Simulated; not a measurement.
CCl₃, charge +1, triplet, geometry from GFN2-xTB of the parent state (a state made from the parent by changing its charge; the spin is typed, not shown lowest); MP2/6-311G** in the program.

Here is a job for the program.
Input:
```yaml
crystal:
  periodic: [false, false, false]
  atoms:
    - {symbol: Cl, position_ang: [-1.09131768, -1.27170277, 0.02712071]}
    - {symbol: C, position_ang: [0.00539435, 0.01040993, 0.30391846]}
    - {symbol: Cl, position_ang: [1.64601907, -0.31080857, -0.05437815]}
    - {symbol: Cl, position_ang: [-0.55660528, 1.57883724, -0.08000789]}
basis:
  gaussian:
    orbitals: 6-311G__.json
total_charge: 1
magnetization: {spin_polarized: true, initial_magnetization: 2}
correlation: {method: mp2}
```
The basis file holds 6-311G** in the JSON format of the Basis Set Exchange.

What the program printed (banner, timings and long lists left out):

```
Functional definition: HF
781 factors; integrals over basis functions are off by at most 9.3e-4 eV
mean field evaluation 1: about -38526.9213 eV, gradient 1.1e1 eV
mean field evaluation 2: about -38526.9398 eV, gradient 1.1e1 eV
mean field evaluation 4: about -38528.2292 eV, gradient 3.0e0 eV
mean field evaluation 8: about -38528.4049 eV, gradient 3.0e-1 eV
mean field evaluation 16: about -38528.4078 eV, gradient 3.8e-3 eV
mean field evaluation 32: about -38528.8725 eV, gradient 2.0e-6 eV
mean field evaluation 64: about -38528.5904 eV, gradient 1.4e-6 eV
mean field evaluation 96: about -38528.0668 eV, gradient 6.6e0 eV
mean field evaluation 128: about -38528.5904 eV, gradient 2.7e-6 eV
mean field evaluation 160: about -38528.8707 eV, gradient 6.4e-2 eV
mean field evaluation 192: about -38528.8544 eV, gradient 4.2e-1 eV
mean field evaluation 224: about -38528.5904 eV, gradient 4.5e-4 eV
mean field evaluation 256: about -38528.8723 eV, gradient 7.1e-2 eV
mean field -38528.87248553 eV, -1415.9099480353 hartree, gradient 2.0e-6 eV, S^2 2.020713; 18 other end points of the search recorded, 0 dependent functions left out
16 core orbitals not correlated
reference -38528.87248553 eV, -1415.9099480353 hartree; 13, 11 occupied and 70, 72 virtual orbitals, 781 factors
second order -14.03749858 eV of doubles, -0.00000000 eV of singles
Total energy: -38542.90998410 eV, -1416.4258165931 hartree
```
